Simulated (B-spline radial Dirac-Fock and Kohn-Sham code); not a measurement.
# Auger decay of the M1 hole in Th

System: neutral thorium in the configuration [Rn] 5f2 6d2 (an excited configuration).

Input file task.json (cfg lists n, l and occupation; rrms is the nuclear radius in fm):

```json
{"items": [{
  "Z": 90,
  "q": 0,
  "cfg": [[1, 0, 2], [2, 0, 2], [2, 1, 6], [3, 0, 2], [3, 1, 6], [3, 2, 10], [4, 0, 2], [4, 1, 6], [4, 2, 10], [4, 3, 14], [5, 0, 2], [5, 1, 6], [5, 2, 10], [5, 3, 2], [6, 0, 2], [6, 1, 6], [6, 2, 2]],
  "A": 232,
  "rrms": 5.7848,
  "do": ["binding", "quiet", "decay"],
  "holes": ["K", "L1", "L2", "L3", "M1", "M2", "M3", "M4", "M5", "N1", "N2", "N3", "N4", "N5", "N6", "N7"]
}]}
```

Command: `python xray_run.py task.json out`

The computed values come from a B-spline atomic structure program: independent-particle rates on relativistic LDA orbitals of the hole state (multipoles up to L = 3, Coulomb Auger matrix elements, transition energies from Dirac-Fock). Kinetic energies are configuration averages from the vacuum level; the two-hole energies are estimated from single-hole states.

| transition | kinetic energy (eV) | width (meV) | share (%) |
| --- | --- | --- | --- |
| M1-M2O1 | 39.51 | 298 | 1.5 |
| M1-M2O2 | 103.0 | 302 | 1.6 |
| M1-M3N3 | 131.5 | 916 | 4.8 |
| M1-M2O3 | 150.4 | 370 | 1.9 |
| M1-M2O4 | 246.4 | 197 | 1.0 |
| M1-M2O5 | 253.6 | 259 | 1.3 |
| M1-M4N1 | 323.9 | 523 | 2.7 |
| M1-M3N4 | 384.2 | 231 | 1.2 |
| M1-M3N5 | 423.3 | 528 | 2.7 |
| M1-M5N1 | 482.8 | 717 | 3.7 |
| M1-M3N6 | 758.4 | 4120 | 21.4 |
| M1-M3N7 | 769.0 | 5010 | 26.0 |
| M1-M3O1 | 823.7 | 232 | 1.2 |
| M1-M5N3 | 849.2 | 234 | 1.2 |
| M1-M3O2 | 886.7 | 234 | 1.2 |
| M1-M3O3 | 934.8 | 199 | 1.0 |
| M1-M4N5 | 982.4 | 226 | 1.2 |
| M1-M5N4 | 1102.4 | 259 | 1.3 |
| M1-M5N5 | 1142.4 | 351 | 1.8 |
| M1-M4N6 | 1320.7 | 200 | 1.0 |
| M1-M4N7 | 1328.6 | 187 | 1.0 |
| M1-M5N6 | 1477.3 | 236 | 1.2 |
| M1-M5N7 | 1488.7 | 357 | 1.9 |
| M1-N1N5 | 3147.6 | 196 | 1.0 |

Coster-Kronig rates are the weakest part of this model and often come out 1.5 to 2.5 times too large. The listed channels hold 85 % of the non-radiative rate. Summed by principal shells, of 19.2 eV in all: MMN 75.7 %, MMO 14.4 %, MNN 6.3 %, MMP 1.7 %, MNO 1.6 %.
